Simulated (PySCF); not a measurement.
Here is a job for PySCF.
```python
from pyscf import gto, scf, solvent

mol = gto.M(
    atom='''
C     2.560606   -0.007073   -0.238776
C     1.106287    0.252624   -0.579897
S     0.038089   -0.230263    0.827561
C    -1.553677    0.474351    0.280217
C    -2.193098   -0.309231   -0.850637
H     2.850382    0.563015    0.640595
H     3.196441    0.283569   -1.072749
H     2.716469   -1.062629   -0.029508
H     0.930452    1.312665   -0.769247
H     0.802839   -0.330055   -1.450228
H    -1.374642    1.513101   -0.000620
H    -2.182362    0.450852    1.169773
H    -2.314900   -1.350947   -0.563325
H    -1.582579   -0.265909   -1.749864
H    -3.172224    0.106516   -1.081247
''',
    basis='6-31g',
    charge=0,
    spin=0,
    verbose=4,
)

mf = scf.RHF(mol)
mf.kernel()
```

### Question
Predict the Mulliken (on the basis functions themselves) charges in atom order from HF/6-31G (PySCF).

### Answer
C1 -0.45, C2 -0.56, S3 0.25, C4 -0.57, C5 -0.44, H6 0.17, H7 0.16, H8 0.17, H9 0.18, H10 0.19, H11 0.19, H12 0.20, H13 0.18, H14 0.16, H15 0.16

### Question
Give the dipole moment at the level HF/6-31G.

### Answer
2.08 D

### Question
Estimate the number of basis functions that HF/6-31G returns for this input.

### Answer
69

### Question
Give the HOMO energy at the level HF/6-31G.

### Answer
-9.07 eV

### Question
Estimate the nuclear repulsion energy that HF/6-31G returns for this input.

### Answer
236.1562 Eh
